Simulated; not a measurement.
Abridged output of a molecular run:

```
Functional definition: HF
1600 factors; integrals over basis functions are off by at most 9.7e-4 eV
mean field evaluation 1: about -9354.1370 eV, gradient 4.4e1 eV
mean field evaluation 2: about -9354.2848 eV, gradient 4.4e1 eV
mean field evaluation 4: about -9358.5707 eV, gradient 4.9e0 eV
mean field evaluation 8: about -9358.6476 eV, gradient 2.5e-1 eV
mean field -9358.64785552 eV, -343.9239651709 hartree, gradient 4.3e-6 eV, S^2 0.000000; 0 other end points of the search recorded, 0 dependent functions left out
7 core orbitals not correlated: weight in the atoms' cores, before any rotation towards them, 1.000 or more for the frozen orbitals, at most 0.000 for the correlated occupied ones
reference -9358.64785552 eV, -343.9239651709 hartree; 17, 17 occupied and 217, 217 virtual orbitals, 1600 factors
second order -24.15992012 eV of doubles, -0.00000000 eV of singles
cycle   1  -24.16586092 eV  change   -5.9e-3 eV  update   1.3e-1
cycle   2  -24.77629175 eV  change   -6.1e-1 eV  update   4.1e-2
cycle   3  -24.94550701 eV  change   -1.7e-1 eV  update   2.7e-2
cycle   4  -24.94205662 eV  change    3.5e-3 eV  update   8.7e-3
cycle   5  -24.93581054 eV  change    6.2e-3 eV  update   5.0e-3
cycle   6  -24.93692025 eV  change   -1.1e-3 eV  update   2.0e-3
cycle   7  -24.93705805 eV  change   -1.4e-4 eV  update   8.9e-4
cycle   8  -24.93693135 eV  change    1.3e-4 eV  update   2.7e-4
cycle   9  -24.93702944 eV  change   -9.8e-5 eV  update   9.9e-5
cycle  10  -24.93706945 eV  change   -4.0e-5 eV  update   3.6e-5
perturbative correction -0.88013957 eV, -0.0323445327 hartree
Total energy: -9384.46506454 eV, -344.8727301029 hartree
```

Its atoms:

Cartesian coordinates in Å:
```
C -0.532 1.144 -0.370
C 0.880 0.747 0.000
O 1.050 -0.588 0.377
In -0.234 -2.102 0.443
H -1.221 0.986 0.466
H -0.573 2.203 -0.640
H -0.899 0.567 -1.225
H 1.544 0.959 -0.851
H 1.225 1.387 0.826
H 0.615 -3.471 1.005
H -1.855 -1.833 -0.032
```

Which basis set was used?
A. def2-TZVPPD
B. def2-TZVPP
C. def2-QZVPP
D. cc-pV(Q+d)Z

B. It gives 241 functions.

Write the keys of the input that set method, charge and spin (a neutral closed shell needs none for the last two).


```yaml
correlation: {method: ccsd_t}
```

Wall time of a run on this molecule (11 atoms): CCSD(T)/def2-TZVPP single point, 32 s. It ran on one NVIDIA H100 GPU, with 2 threads (processor not recorded). The GPU was shared, so the time is rough. The program was a development build.
